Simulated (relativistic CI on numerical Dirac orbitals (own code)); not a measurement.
## Sensitivity of the levels of Cf XII to α and to the nuclear radius

Method of calculation: Dirac-Coulomb-Breit CI, orbitals from a KLI potential per configuration, derivatives by finite differences, unscaled Slater integrals, QED left out (own radial code, finite nucleus).

Configurations in the expansion (outside the closed core [Xe] 4f14 5d10 6s2): 5f5 6p2. The list is cut by size and lacks configurations that can hold low levels.

With x = (α/α₀)² − 1 an excitation energy changes as ω = ω₀ + qx; K = 2q/ω₀ is the relative enhancement. Terms are leading LS components, so labels can repeat. The field-shift factor is F = δν/δ⟨r²⟩ for the transition from the lowest level.

Lowest level 5f5 6p2 6H°_5/2.

| Level | ω₀ (cm⁻¹) | q (cm⁻¹) | K | F (GHz/fm²) |
| --- | --- | --- | --- | --- |
| 5f5 6p2 6H°_7/2 | 9996.8 | 12800 | 2.56 | 2.9 |
| 5f5 6p2 6F°_5/2 | 16153.5 | 8727 | 1.08 | 3.01 |
| 5f5 6p2 6F°_3/2 | 17159.6 | 11330 | 1.32 | 3.49 |
| 5f5 6p2 6H°_9/2 | 18035.6 | 19310 | 2.14 | 4.9 |
| 5f5 6p2 6F°_1/2 | 18639.9 | 14350 | 1.54 | 4.06 |
| 5f5 6p2 6H°_11/2 | 23965.1 | 20570 | 1.72 | 5.96 |
| 5f5 6p2 6F°_7/2 | 24686.9 | 17850 | 1.45 | 5.3 |
| 5f5 6p2 6H°_13/2 | 28123.9 | 18340 | 1.3 | 6.34 |
| 5f5 6p2 4M°_15/2 | 28186.0 | 9145 | 0.649 | 5.56 |
| 5f5 6p2 6F°_9/2 | 31615.5 | 20630 | 1.3 | 6.64 |
| 5f5 6p2 6F°_5/2 | 33733.9 | 20620 | 1.22 | 6.89 |
| 5f5 6p2 6F°_11/2 | 37263.1 | 21020 | 1.13 | 7.33 |
| 5f5 6p2 6H°_15/2 | 37577.6 | 23960 | 1.28 | 8.73 |
| 5f5 6p2 4F°_3/2 | 38262.5 | 21140 | 1.11 | 8.08 |
| 5f5 6p2 4I°_9/2 | 39109.5 | 16510 | 0.844 | 7.4 |
| 5f5 6p2 4L°_13/2 | 39745.2 | 20460 | 1.03 | 7.82 |
| 5f5 6p2 4P°_5/2 | 39913.7 | 16340 | 0.819 | 6.22 |
| 5f5 6p2 4K°_11/2 | 39953.5 | 20300 | 1.02 | 7.87 |
| 5f5 6p2 4G°_7/2 | 43920.0 | 23610 | 1.08 | 9.08 |
| 5f5 6p2 4M°_17/2 | 45280.5 | 20930 | 0.924 | 9.28 |
| 5f5 6p2 4D°_1/2 | 45364.8 | 15840 | 0.698 | 8.26 |
| 5f5 6p2 6P°_3/2 | 45657.2 | 18780 | 0.823 | 6.3 |
| 5f5 6p2 4H°_7/2 | 50123.6 | 15590 | 0.622 | 7.88 |

At this charge energies of transitions that change n are usually good to better than 1 %, and those within a shell (Δn = 0) to a few per cent. Terms inside the open d or f shell come out 10 to 20 % too wide with unscaled integrals. Levels and lines within the n = 5 or 6 shells can be off by up to 10 % or somewhat more, and those that change n by about 2 %, since core polarisation is missing.
